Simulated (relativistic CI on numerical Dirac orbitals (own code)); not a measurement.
## Ts⁵³⁺: sensitivity of the levels to the model

Base calculation: Dirac-Coulomb-Breit CI, orbitals from a KLI potential per configuration, model QED (radiative potential, 1s self-energy scaled to tabulated hydrogen-like ionisation energies up to Z = 110 and extrapolated), unscaled Slater integrals.

Configurations in the expansion (outside the closed core [Kr] 4d10): 4f¹⁴5s²5p², 4f¹⁴5s²5p5d, 4f¹⁴5s5p³, 4f¹⁴5s²5d², 4f¹⁴5p⁴, 4f¹⁴5s²5p5f, 4f¹⁴5s5p²5d, 4f¹⁴5s²5p5g, 4f¹⁴5s²5f², 4f¹⁴5s5p²5f, 4f¹⁴5p²5d², 4f¹²5s²5p⁴, 4f¹⁴5s²5d5f, 4f¹⁴5s5p²5g, 4f¹⁴5s²5p6s, 4f¹⁴5s²5g². Levels of other configurations are missing.

Variants: (1) configuration mixing switched off; (2) one mean potential for all configurations. Shifts of the energy above 4f¹⁴5s²5p² ³P0, in eV, for the lowest level and the first level of each name with at least 55 % of one term (blank where a level changes its place among those of its configuration and J or its character, or is not in the variant):

```csv
Level,Base,Δ(1),Δ(2)
4f¹⁴5s²5p² ³P0,0.000,0.000,0.000
4f¹⁴5s²5p² ³P1,363.583,+0.283,-0.049
4f¹⁴5s²5p² ¹D2,367.235,+0.535,-0.050
4f¹⁴5s²5p5d ³F°2,550.738,-0.324,-0.284
4f¹⁴5s²5p² ³P2,733.978,+1.658,-0.098
4f¹⁴5s²5p² ¹S0,742.876,+2.037,-0.099
4f¹⁴5s²5p5f ³G3,843.900,+0.263,-0.458
4f¹⁴5s5p³ ³D°3,855.226,+0.708,-0.205
4f¹⁴5s5p³ ³P°0,860.168,+0.804,-0.206
4f¹⁴5s5p³ ¹D°2,869.178,+1.313,-0.210
4f¹⁴5s²5p5d ³P°0,930.807,-1.730,-0.278
4f¹⁴5s²5p5d ³P°1,931.422,-0.650,-0.279
4f¹⁴5s²5p5d ³F°4,978.504,-0.327,-0.282
4f¹⁴5p⁴ ³P2,991.719,+4.633,-0.386
```

At this charge energies of transitions that change n are usually good to better than 1 %, and those within a shell (Δn = 0) to a few per cent.

Ionisation energy from the two ground configurations alone: base 2767.21 eV.

LS names give the leading component of a level, which can be under half, so a name can repeat, a term be missing and a line seem to break the LS rules.

Timing: 3 timed runs behind this took 0.44 to 1.2 s of wall time each, on one thread (processor not recorded).
